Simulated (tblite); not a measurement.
Method: GFN2-xTB as coded in tblite; computed harmonic values from a numerical Hessian at the method's own geometry, unscaled. The method is semi-empirical: single wavenumbers can be off by several per cent or more. Modes of hydrogen on phosphorus and sulfur can be 10 to 20 % off. One conformer each. Thermal functions are those of the rigid rotor and harmonic oscillator, without mixing of conformers.

Question: Order these by their ideal-gas entropy at 298.15 K and 1 bar, highest first (J/(mol K)).
A. `C(P1(=O)CCSCC1)=C`
B. `C#CC[C@]1(C=C)C[C@H](F)C1`
C. `CO[C@@]12C=C[C@@H](CC1)[C@@H]2S`
D. `CO[C@@H]1CC[C@H](C)[P@@H+]1C`

Answer: D (439.0), B (425.5), A (415.0), C (403.4).

```csv
SMILES,atoms,mass (u),symmetry number,modes under 300 cm⁻¹,ZPE (kJ/mol),S translation (J/(mol K)),S rotation,S vibration,S,Cp
CO[C@@H]1CC[C@H](C)[P@@H+]1C,25,147.09,1,10,564.6,171.1,123.4,144.5,439.0,189.8
C#CC[C@]1(C=C)C[C@H](F)C1,21,138.08,1,7,445.2,170.3,124.3,130.8,425.5,173.0
C=CP1(=O)CCSCC1,20,162.03,1,7,413.1,172.3,124.5,118.1,415.0,171.4
CO[C@@]12C=C[C@@H](CC1)[C@@H]2S,22,156.06,1,7,470.7,171.8,124.2,107.3,403.4,169.6
```

Entropies and Cp are for 298.15 K and 1 bar.

Time and hardware: of two of the runs behind this (GFN2-xTB harmonic vibrations; inputs of 21 to 22 atoms), the shorter took 0.86 s of wall time and the longer 0.89 s, on one thread of Arm Neoverse V1 or Intel Xeon 6975P-C. The hosts were shared with other jobs, which can slow a run.
